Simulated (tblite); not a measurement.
Compound: C₆H₄N₂O.
Structure used (GFN2-xTB), in Å, numbered top down from 1:
```
atom  x, y, z in Å
C1    -1.7390   -0.9946    1.7103
N2    -1.1456    0.0083    1.2146
C3    -0.2282   -0.0890    0.2271
O4     0.1550   -1.2633   -0.3423
C5     1.0713   -0.9761   -1.2763
C6     1.3110    0.3607   -1.3455
C7     0.4675    0.9543   -0.3672
C8     0.3617    2.3197   -0.0657
N9     0.3035    3.4434    0.1516
H10   -1.5793   -2.0286    1.4033
H11   -2.4545   -0.8049    2.4952
H12    1.4815   -1.8004   -1.8263
H13    1.9907    0.8710   -1.9965
```

Computed values, GFN2-xTB/tblite, gas phase, harmonic and unscaled. The method is semi-empirical: single wavenumbers can be off by several per cent or more. One conformer, not necessarily the lowest.

Harmonic wavenumbers (cm⁻¹): 66.4, 113.3, 149.6, 223.0, 226.3, 433.7, 464.3, 533.8, 568.7, 593.3, 624.5, 715.5, 738.7, 782.5, 833.0, 875.6, 949.3, 1033.0, 1074.4, 1126.7, 1146.9, 1236.1, 1237.7, 1378.7, 1415.2, 1477.8, 1551.5, 1664.3, 2378.6, 2946.2, 3091.8, 3165.4, 3193.1.

A = 2414, B = 1667, C = 986.0 MHz; mass 120.032 u (most abundant isotopes); point group Cs, symmetry number 1.

Task: What is the zero-point energy?

Result: Half the sum of the wavenumbers: 19004 cm⁻¹ = 54.34 kcal/mol.

Task: Entropy at 500 K, 1 bar (ideal gas, RRHO, classical rotation)?

Result: Translation 42.86, rotation 30.33, vibration 33.93: S = 107.1 cal/(mol K).

Task: And Cp and H(500 K) − H(0)?

Result: Cp = 43.14 cal/(mol K), of which vibrations give 35.19 (their classical limit is 33 R = 65.6); H(500 K) − H(0) = 13.02 kcal/mol without the zero-point energy, 9.04 from vibrations.

Task: What must be added to the electronic energy to get the Gibbs energy at 500 K and 1 bar?

Result: ZPE + [H(500 K) − H(0)] − T·S = 54.34 + 13.02 − 53.56 = 13.80 kcal/mol.

Task: How do the functions run with temperature in this model?

Result: 
```
 T (K)  S (cal/(mol K))  Cp (cal/(mol K))  H − H(0) (kcal/mol)  G − H(0) (kcal/mol)  ln q(vib)
   150             72.0              18.4                 1.94                -8.87       1.73
   250             83.3              26.3                 4.17               -16.65       3.45
298.15             88.2              30.1                 5.53               -20.78       4.31
   400             98.1              37.4                 8.98               -30.27       6.15
   600            115.4              47.7                17.57               -51.67       9.78
   900            136.7              56.9                33.39               -89.60      14.92
```

q(vib) and H(0) count from the zero-point level.

Hindered rotation and anharmonicity are outside this model. Other conformers, if any are populated, would add a mixing term that is left out.

On an Intel Xeon at 2.70 GHz with one thread, shared host with 64 logical CPUs at a one-minute load of 5.9, this took 0.82 s wall. The figure is for the frequency step alone.
